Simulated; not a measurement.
Results of a calculation; reference values are marked as such.
Problem. Level of theory: non-relativistic Kohn-Sham, exchange-only LDA, spin-polarised, spherical densities, point nucleus; open shells are filled with parallel spins first (spin-orbit coupling, left out, can overturn this in heavy ions) (a radial shooting solver on a logarithmic mesh with Libxc functionals). Response by self-consistent Sternheimer equations with the Hartree and adiabatic exchange-only LDA kernel. Estimate the static dipole polarisabilities of Ga ([Ar] 3d10 4s2 4p1) and H (1s1) and the C6 coefficients of the three pairs.

Solution. alpha = 76.10 and 6.436 bohr^3; C6 = 649.9 (Ga-Ga), 79.45 (Ga-H), 10.67 (H-H) hartree bohr^6.

Cost: of two timed runs behind this, the shorter took 0.08 s of wall time and the longer 0.97 s, on one thread (processor not recorded).
